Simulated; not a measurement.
Cu(CO)I (CuCIO), 4 atoms. Hardware: 4 threads of AMD EPYC 7B13 on a shared host.

In the def2 sets I takes a core potential; there is no spin–orbit coupling. Correlated methods freeze 15 core orbitals; core or outer-core shells of I are correlated, in sets that lack core-valence functions.

How many basis functions does each of these runs have, and roughly what does it cost? HF/STO-3G, charge 0 singlet, energy; r2SCANh-D4/def2-TZVP, charge 0 singlet, energy, from earlier orbitals; PBE0-D4/def2-SVP, charge 0 singlet, relaxation, 5 steps; PBE-D4/def2-SVP, charge 0 singlet, energy, from earlier orbitals; HF/def2-TZVP, charge 0 singlet, energy, from earlier orbitals; CAM-B3LYP-D4/def2-TZVP, charge 0 singlet, energy, from earlier orbitals; PBE0-D4/def2-TZVP, charge 1 doublet at the geometry of the charge 0 singlet, energy, from earlier orbitals; LC-ωPBE/def2-TZVP, charge 0 singlet, energy, from earlier orbitals; PBE-D4/def2-TZVP, charge 1 doublet at the geometry of the charge 0 singlet, energy, from earlier orbitals; r2SCAN-D4/def2-TZVP, charge 0 triplet at the geometry of the charge 0 singlet, energy, from earlier orbitals; RPA@PBE/def2-TZVP, charge 0 singlet, energy, from earlier orbitals; PBE-D4/def2-TZVPD, charge -1 doublet at the geometry of the charge 0 singlet, energy, from earlier orbitals.

Other jobs shared the machine, so times can vary by a factor of up to 3. A dash marks memory too small to be measured apart from the calling script's.

| run | functions | fitting or Cholesky vectors | wall time | peak host memory (GiB) |
| --- | --- | --- | --- | --- |
| PBE-D4/def2-SVP, charge 0 singlet, energy, from earlier orbitals | 85 | 1001 | 0.6 s | – |
| LC-ωPBE/def2-TZVP, charge 0 singlet, energy, from earlier orbitals | 157 | 1151 | 1.5 s | – |
| HF/def2-TZVP, charge 0 singlet, energy, from earlier orbitals | 157 | 1578 | 1.7 s | – |
| CAM-B3LYP-D4/def2-TZVP, charge 0 singlet, energy, from earlier orbitals | 157 | 1284 | 2.1 s | – |
| r2SCANh-D4/def2-TZVP, charge 0 singlet, energy, from earlier orbitals | 157 | 1171 | 2.4 s | – |
| RPA@PBE/def2-TZVP, charge 0 singlet, energy, from earlier orbitals | 157 | 1359 | 2.9 s | – |
| HF/STO-3G, charge 0 singlet, energy | 55 | 582 | 3.4 s | – |
| PBE0-D4/def2-SVP, charge 0 singlet, relaxation, 5 steps | 85 | 1052 | 9 s | – |
| PBE-D4/def2-TZVP, charge 1 doublet at the geometry of the charge 0 singlet, energy, from earlier orbitals | 157 | 1151 | 11 s | – |
| PBE0-D4/def2-TZVP, charge 1 doublet at the geometry of the charge 0 singlet, energy, from earlier orbitals | 157 | 1291 | 13 s | 0.83 |
| PBE-D4/def2-TZVPD, charge -1 doublet at the geometry of the charge 0 singlet, energy, from earlier orbitals | 184 | 1241 | 16 s | – |
| r2SCAN-D4/def2-TZVP, charge 0 triplet at the geometry of the charge 0 singlet, energy, from earlier orbitals | 157 | 1151 | 20 s | – |
